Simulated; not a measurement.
Cl4SW, charge +1, doublet (typed; the unrestricted solution is spin-contaminated), at a GFN2-xTB geometry of the neutral molecule's triplet state, not of its closed-shell ground state (such geometries of metal compounds can be far from the true shape) (the multiplicity is a formal guess) (core potentials on W).

Input for the program:
Input:
```yaml
crystal:
  periodic: [false, false, false]
  atoms:
    - {symbol: W, position_ang: [0.00037218, -0.00016050, 0.00039474]}
    - {symbol: S, position_ang: [1.59769516, -0.68898674, 1.69456177]}
    - {symbol: Cl, position_ang: [-1.52008681, 0.65551908, -1.61224811]}
    - {symbol: Cl, position_ang: [0.33502183, 2.12108283, 0.55724884]}
    - {symbol: Cl, position_ang: [1.25839237, -0.94869325, -1.56146984]}
    - {symbol: Cl, position_ang: [-1.57866055, -1.17875192, 1.01986914]}
basis:
  gaussian:
    orbitals: def2-SV_P_.json
hamiltonian:
  xc: hf
total_charge: 1
magnetization: {spin_polarized: true, initial_magnetization: 1}
```
The basis file holds def2-SV(P) in the JSON format of the Basis Set Exchange.

Task: Give the <S^2> at the level the program with HF/def2-SV(P).

Result: 2.496

Task: Predict the number of basis functions from HF/def2-SV(P).

Result: 115

Task: Give the total energy at the level HF/def2-SV(P).

Result: -2300.987271 Ha
